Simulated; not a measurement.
Relaxation of C2H5NSi (9 atoms, charge 0, multiplicity 1), to a largest force component of 0.015 eV/Å in at most 40 steps.

Theory: RKS PBE0-D4/def2-SVP.

```xyz
9
Properties=species:S:1:pos:R:3:forces:R:3
N 0.058 2.377 -0.772 -2.50 -2.17 -0.60
C -0.025 1.045 -0.298 0.75 6.11 -2.61
C -0.081 -0.079 0.090 0.17 -3.90 1.56
Si -0.024 -1.818 0.743 -1.92 0.85 0.43
H 0.951 2.776 -0.954 1.21 -0.11 0.27
H -0.526 2.585 -1.638 0.72 -0.70 1.66
H 1.301 -2.387 0.849 0.91 -0.15 0.02
H -0.847 -2.681 -0.173 0.13 0.05 0.08
H -0.717 -1.865 2.136 0.52 0.01 -0.82
```

Where does it end, and by what steps?

The run converged. After 6 steps the energy has fallen by 0.396 eV; H6 moved furthest, 0.12 Å.

```
step  energy less start (eV)  largest force component (eV/Å)  accepted
   0                  0.0000                           6.113       yes
   1                 -0.3530                           0.925       yes
   2                 -0.3875                           0.192       yes
   3                 -0.3927                           0.327       yes
   4                 -0.3878                           0.716        no
   5                 -0.3958                           0.071       yes
   6                 -0.3960                           0.015       yes
```

```xyz
9
Properties=species:S:1:pos:R:3
N 0.056 2.309 -0.805
C 0.022 1.052 -0.359
C -0.022 -0.089 0.084
Si -0.078 -1.781 0.741
H 0.972 2.733 -0.913
H -0.597 2.554 -1.541
H 1.310 -2.320 0.864
H -0.855 -2.668 -0.179
H -0.721 -1.836 2.090
```

Whether the end is a true minimum wasn't checked by a vibrational analysis.

Run time: 26 s on 1 thread of Intel(R) Xeon(R) Processor @ 2.70GHz, with other jobs on the host, peak memory 0.17 GiB.
